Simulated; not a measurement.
Species: the californium ion Cf3+. Configuration: [Hg] 5f9 6p5 6f1 (not the ground configuration). Calculated with a radial shooting solver on a logarithmic mesh with Libxc functionals: non-relativistic Kohn-Sham, TPSS, spin-polarised, spherical densities, point nucleus; open shells are filled with parallel spins first (spin-orbit coupling, left out, can overturn this in heavy ions); meta-GGA in the generalised Kohn-Sham scheme; relativity is left out, which matters for an element this heavy.

Radial electron density D(r) = 4 pi r^2 rho(r):

| r (bohr) | D(r) (e/bohr) | spin D(r) |
|---|---|---|
| 0.0008355 | 5.071 | -0.00000419 |
| 0.001151 | 9.041 | -0.00000677 |
| 0.001597 | 15.96 | -0.00000936 |
| 0.0022 | 26.91 | -0.00000696 |
| 0.003053 | 43.88 | 0.0000201 |
| 0.004205 | 66.51 | 0.000133 |
| 0.005837 | 93.48 | 0.000525 |
| 0.008039 | 116.7 | 0.00165 |
| 0.01116 | 127.5 | 0.00460 |
| 0.01537 | 123.0 | 0.0107 |
| 0.02116 | 119.5 | 0.0202 |
| 0.02938 | 142.2 | 0.0274 |
| 0.04046 | 178.0 | 0.0198 |
| 0.05616 | 178.3 | 0.0103 |
| 0.07734 | 159.2 | 0.101 |
| 0.1074 | 178.7 | 0.457 |
| 0.1479 | 162.0 | 1.11 |
| 0.2053 | 123.6 | 1.68 |
| 0.2827 | 138.3 | 0.969 |
| 0.3924 | 81.14 | 0.000670 |
| 0.5404 | 46.57 | 2.56 |
| 0.7501 | 44.48 | 5.73 |
| 1.033 | 22.55 | 5.24 |
| 1.434 | 11.34 | 3.04 |
| 1.975 | 4.628 | 1.05 |
| 2.741 | 0.8755 | 0.302 |
| 3.775 | 0.3156 | 0.287 |
| 5.241 | 0.1937 | 0.193 |
| 7.217 | 0.04056 | 0.0406 |
| 10.02 | 0.001870 | 0.00187 |

D(r) has 5 maxima, at r = 0.0116, 0.0475, 0.118, 0.274, 0.644 bohr, and minima at 0.0195, 0.0780, 0.204, 0.536 bohr, inside which lie 1.90, 11.43, 31.14, 62.22 electrons.

Cost: the run behind this needed 0.27 s on one thread (processor not recorded).
